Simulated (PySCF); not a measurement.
A side-by-side comparison of computed properties.

First species: C₅H₇F₃O.
SMILES with atom numbers: `[CH3:1][C@@H:2]1[C@@H:3]([F:4])[C@@H:5]1[O:6][CH:7]([F:8])[F:9]` (hydrogens: H10, H11, H12 on C1; H13 on C2; H14 on C3; H15 on C5; H16 on C7)

Second species: C₅H₇F₃O.
Atom-mapped SMILES: `[CH2:1]=[CH:2][CH2:3][O:4][C:5]([F:6])([F:7])[CH2:8][F:9]` (hydrogens: H10, H11 on C1; H12 on C2; H13, H14 on C3; H15, H16 on C8)

Levels: B3LYP/def2-SVPD for dipole moment, HOMO energy, LUMO energy, HOMO–LUMO gap, static isotropic polarisability and electronic spatial extent ⟨r²⟩ about the centre of nuclear charge; TDDFT B3LYP/def2-SVPD for lowest singlet excitation; TDA B3LYP/def2-SVPD for lowest triplet excitation (Tamm–Dancoff); GFN2-xTB for rotational constant A and rotational constant C. Geometries: GFN2-xTB. Each species is one conformer at its optimised geometry, gas phase, non-relativistic unless stated; the electronic structure was computed with PySCF and density fitting.

Dipoles, sizes and rotational constants follow the conformer. The torsions of the flexible species, by atom-mapped SMILES:
- `[CH3:1][C@@H:2]1[C@@H:3]([F:4])[C@@H:5]1[O:6][CH:7]([F:8])[F:9]`: C3–C5–O6–C7 73°, C5–O6–C7–F8 -84°
- `[CH2:1]=[CH:2][CH2:3][O:4][C:5]([F:6])([F:7])[CH2:8][F:9]`: C1–C2–C3–O4 135°, C2–C3–O4–C5 179°, C3–O4–C5–F6 57°, O4–C5–C8–F9 -179°

Values for the first species:

```
Dipole moment                                                     : 1.93 D
HOMO energy                                                       : -7.97 eV
LUMO energy                                                       : 0.24 eV
HOMO–LUMO gap                                                     : 8.21 eV
Lowest singlet excitation                                         : 7.16 eV
Lowest triplet excitation (Tamm–Dancoff)                          : 6.91 eV
Static isotropic polarisability                                   : 65.5 au
Electronic spatial extent ⟨r²⟩ about the centre of nuclear charge : 1332 bohr²
Rotational constant A                                             : 2.512 GHz
Rotational constant C                                             : 0.843 GHz
```

(1) Estimate the same properties for the second species, and the change in each.

Answers

(1) 
```
                                                         property       first      second  second less first
                                                    dipole moment      1.93 D      3.05 D            +1.12 D
                                                      HOMO energy    -7.97 eV    -7.92 eV           +0.05 eV
                                                      LUMO energy     0.24 eV    -0.55 eV           -0.79 eV
                                                    HOMO–LUMO gap     8.21 eV     7.37 eV           -0.84 eV
                                        lowest singlet excitation     7.16 eV     7.23 eV           +0.07 eV
                         lowest triplet excitation (Tamm–Dancoff)     6.91 eV     4.53 eV           -2.38 eV
                                  static isotropic polarisability     65.5 au     69.7 au            +4.2 au
electronic spatial extent ⟨r²⟩ about the centre of nuclear charge  1332 bohr²  1551 bohr²         +219 bohr²
                                            rotational constant A   2.512 GHz   4.225 GHz         +1.713 GHz
                                            rotational constant C   0.843 GHz   0.728 GHz         -0.115 GHz
```

On the first: S1 lies 1.05 eV below the HOMO–LUMO gap; its leading configuration is HOMO→LUMO, weight 0.94. No computed singlet falls in the visible range (750 to 380 nm, 1.65 to 3.26 eV); S1 lies 3.90 eV above its blue end.

On the second: In wavenumbers S1 is 58300 cm⁻¹ (1 eV = 8065.54 cm⁻¹). The polarisability is 10.33 Å³ as a volume (1 au = 0.148185 Å³), or 0.97 au for each of the 72 electrons.

Time and hardware: two timed runs behind this (TDDFT B3LYP/def2-SVPD; inputs of 16 atoms) needed 1.9 min of wall time each, on one thread of Arm Neoverse N1. The hosts were shared with other jobs, which can slow a run.
